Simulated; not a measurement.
PBE against PBE0 for WF4. Each level is taken at its own relaxed geometries (where no basis is named, def2-TZVP with def2 ECPs; DFT functionals carry a dispersion term only where D3 is named).

The structure compared is the lowest at PBE0 among those that both levels reach and that pass the checks made (modes over 15 cm⁻¹, clear bonding, no singlet with degenerate open orbitals and, where defined, T1 under 0.022 for singlets or 0.03 for open shells and <S²> within 0.1 of the pure value). Its geometry at PBE0:

```xyz
5

W      0.0914    -0.0003     0.0669
F      0.1236    -0.0026     1.9186
F      1.8664    -0.0030    -0.4613
F     -1.0392     1.2458    -0.7594
F     -1.0422    -1.2400    -0.7647
```
Charge 0, spin multiplicity 3.

```json
[
 {"quantity": "mean F–W bond of the triplet (Å)", "PBE": "1.878", "r2SCAN": "1.868", "B3LYP (VWN5)": "1.877", "PBE0": "1.863", "PBE − PBE0": "+0.015"},
 {"quantity": "highest mode of the triplet (cm⁻¹)", "PBE": "679", "r2SCAN": "703", "B3LYP (VWN5)": "692", "PBE0": "710", "PBE − PBE0": "-31"},
 {"quantity": "harmonic zero-point energy of the triplet (kcal/mol)", "PBE": "4.72", "r2SCAN": "4.89", "B3LYP (VWN5)": "4.77", "PBE0": "4.90", "PBE − PBE0": "-0.18"}
]
```

Open shells are unrestricted. Only some starts were tried; other isomers or loose complexes may lie lower. Multiplicity 1 is left out (<S²> = 0.997 at PBE0). Modes are matched by rank, not by symmetry. The multiplicity alone is fixed; the levels may sit in different spatial states. 

PBE0 is itself an approximate functional, so these are differences between two approximations. Differences are taken before rounding.
Like structures have the same bonds, angles within 12° and torsions within 30°; open shells and d-metal species must also agree within 0.045 Å and 12 % in the top mode, and such a diatomic may not be both longer by over 0.015 Å and stiffer by over 3 % at one level, to screen out the grossest mismatches of electronic state.
Spin–orbit coupling is left out, which matters for heavy atoms.
Bonds are judged by distance (1.2 times the sum of covalent radii, 1.32 for bridging hydrogen, 1.5 where pieces are held stiffly; atoms across a flat four-ring of two O, N, S or halogen bridges, and doubly bridged s-block atoms, are not joined).
